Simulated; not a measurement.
W(C6H5NMe2)(CO)3 (C₁₁H₁₁NO₃W). Total charge 0; triplet. Geometry PBE-D4/def2-SVP; atoms count from 1.

```xyz
27

W     0.7247   -0.4597    1.3920
C    -0.3819   -0.2110   -0.8139
N    -0.6555    0.9631   -1.4713
C    -1.8333    1.7389   -1.1124
C     0.4330    1.6691   -2.1285
C    -1.3008   -0.7831    0.1571
C    -1.2315   -2.2183    0.4539
C    -0.0090   -2.8608    0.3077
C     1.1020   -2.1425   -0.2562
C     0.8947   -0.8579   -0.9152
H    -2.7389    1.1017   -1.1172
H    -1.7427    2.2191   -0.1108
H    -1.9818    2.5347   -1.8657
H     0.0321    2.5662   -2.6339
H     0.9126    1.0340   -2.9003
H     1.2169    1.9928   -1.4040
H    -2.2333   -0.2558    0.3859
H    -2.0870   -2.7116    0.9344
H     0.1299   -3.9003    0.6414
H     2.0786   -2.6323   -0.3639
H     1.6860   -0.4569   -1.5579
C     0.5201    1.4818    1.6357
O     0.4237    2.6516    1.7002
C     2.6369    0.0729    1.6339
O     3.7346    0.4712    1.7268
C     0.0439   -0.5174    3.2943
O    -0.3741   -0.4895    4.3878
```

In the def2 sets W takes a core potential; there is no spin–orbit coupling. Single mean-field runs in def2-TZVP are fitted with def2-universal-jkfit. At PBE0-D4/def2-TZVP a singlet of charge 0 lies 2.32 eV below the triplet, each at its own geometry.

Question: Estimate the Mulliken populations from the PBE0/def2-TZVP orbitals of the program.

Answer: 
```tsv
atom	charge (e)	spin (α − β)	d electrons
W1	0.42	0.87	4.51
C2	-0.08	0.00	–
N3	0.00	0.00	–
C4	-0.34	0.00	–
C5	-0.33	0.00	–
C6	-0.19	0.15	–
C7	-0.13	0.35	–
C8	-0.07	-0.08	–
C9	-0.30	0.33	–
C10	-0.14	0.05	–
H11	0.15	0.00	–
H12	0.16	0.00	–
H13	0.14	0.00	–
H14	0.14	0.00	–
H15	0.15	0.00	–
H16	0.16	0.00	–
H17	0.13	-0.01	–
H18	0.13	-0.02	–
H19	0.13	0.01	–
H20	0.13	-0.02	–
H21	0.14	0.00	–
C22	0.00	0.01	–
O23	-0.18	0.03	–
C24	0.06	0.06	–
O25	-0.16	0.08	–
C26	0.05	0.08	–
O27	-0.15	0.11	–
```
Mulliken values and Mayer orders depend strongly on the basis.

Question: Where does the spin sit?

Answer: Summed by element: W 0.87, C 0.96, N 0.00, H -0.04, O 0.23, of 2 unpaired in all. Largest on single atoms: W1 0.87, C7 0.35, C9 0.33.

Question: And the Mayer bond orders between bonded heavy atoms (over 0.3)?

Answer: W1–C6 0.42 (2.39 Å); W1–C9 0.45 (2.39 Å); W1–C10 0.39 (2.35 Å); W1–C22 1.27 (1.97 Å); W1–C24 1.21 (2.00 Å); W1–C26 1.16 (2.02 Å); C2–N3 1.27 (1.37 Å); C2–C6 1.13 (1.45 Å); C2–C10 1.21 (1.43 Å); N3–C4 0.96 (1.46 Å); N3–C5 0.96 (1.45 Å); C6–C7 1.06 (1.47 Å); C7–C8 1.46 (1.39 Å); C8–C9 1.18 (1.44 Å); C9–C10 1.08 (1.46 Å); C22–O23 2.15 (1.18 Å); C24–O25 2.20 (1.17 Å); C26–O27 2.21 (1.17 Å).
